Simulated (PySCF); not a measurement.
CH4ClNSi.
Bonds: C1–N2 (double), N2–Si3, Si3–Cl4. Hydrogens: H5, H6 on C1; H7, H8 on Si3.

Computed, not measured: PBE0-D3(BJ)/def2-SVP geometry optimisation, gas phase (PySCF 2.14.0).

Q: List the bond lengths, angles and torsions at this level.

A: 
```json
{"bond": "C1=N2", "length (Å)": "1.263", "order": "double"}
{"bond": "N2–Si3", "length (Å)": "1.747", "order": "single"}
{"bond": "Si3–Cl4", "length (Å)": "2.061", "order": "single"}
{"bond": "C1–H5", "length (Å)": "1.112", "order": "single"}
{"bond": "C1–H6", "length (Å)": "1.106", "order": "single"}
{"bond": "Si3–H7", "length (Å)": "1.496", "order": "single"}
{"bond": "Si3–H8", "length (Å)": "1.484", "order": "single"}
```

Orders are formal, as drawn. A selection of angles:
```json
{"angle": "N2–C1–H5", "degrees": "124.7"}
{"angle": "N2–C1–H6", "degrees": "120.4"}
{"angle": "H5–C1–H6", "degrees": "115.0"}
{"angle": "C1–N2–Si3", "degrees": "123.5"}
{"angle": "N2–Si3–Cl4", "degrees": "107.6"}
{"angle": "N2–Si3–H7", "degrees": "112.4"}
{"angle": "N2–Si3–H8", "degrees": "108.6"}
{"angle": "Cl4–Si3–H7", "degrees": "108.0"}
{"angle": "Cl4–Si3–H8", "degrees": "108.7"}
{"angle": "H7–Si3–H8", "degrees": "111.5"}
```

Torsions: C1–N2–Si3–Cl4 -115° (anticlinal). The mirror-image conformer, all signs reversed, is as good.

Si3 (chlorine-bound silicon) is tetrahedral (angles from 107.6° to 112.4°).

Point group: C1 (no symmetry element, even within 0.4 Å). Not checked by PBE0-D3(BJ)/def2-SVP frequencies. The numbers are those of one conformer.

Hardware: one thread of an Arm Neoverse V1, on a shared host. Cost: 30 s of wall time, 0.37 GiB resident at most. That covers the optimisation of the geometry.
